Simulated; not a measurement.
All-electron atom: Rg in [Rn] 5f14 6d9 7s1 7p1 (a chosen configuration; the ground configuration is not known). Method: Dirac Kohn-Sham, RPBE, spin-unpolarised, spherical densities, point nucleus; open shells fill j = l - 1/2 first; computed with a radial shooting solver on a logarithmic mesh with Libxc functionals.

Spin-orbit splittings of the eigenvalues, e(l+1/2) - e(l-1/2), with zeta = 2 splitting/(2l+1) and mean radii in bohr:

| shell | occ. | splitting (eV) | zeta (eV) | <r> j=l-1/2 | <r> j=l+1/2 |
|---|---|---|---|---|---|
| 2p | 6 | 10360 | 6904 | 0.03181 | 0.04509 |
| 3p | 6 | 2500 | 1667 | 0.1002 | 0.1239 |
| 3d | 10 | 429.2 | 171.7 | 0.1056 | 0.1121 |
| 4p | 6 | 709.2 | 472.8 | 0.2282 | 0.2716 |
| 4d | 10 | 114.9 | 45.95 | 0.2631 | 0.2746 |
| 4f | 14 | 33.65 | 9.613 | 0.2540 | 0.2594 |
| 5p | 6 | 201.0 | 134.0 | 0.4696 | 0.5554 |
| 5d | 10 | 28.40 | 11.36 | 0.5890 | 0.6148 |
| 5f | 14 | 5.816 | 1.662 | 0.7233 | 0.7411 |
| 6p | 6 | 40.33 | 26.89 | 1.021 | 1.263 |
| 6d | 9 | 2.868 | 1.147 | 1.719 | 1.876 |
| 7p | 1 | 2.125 | 1.416 | 3.368 | 5.221 |

Cost: the calculation behind this took 0.3 s on one thread (processor not recorded).
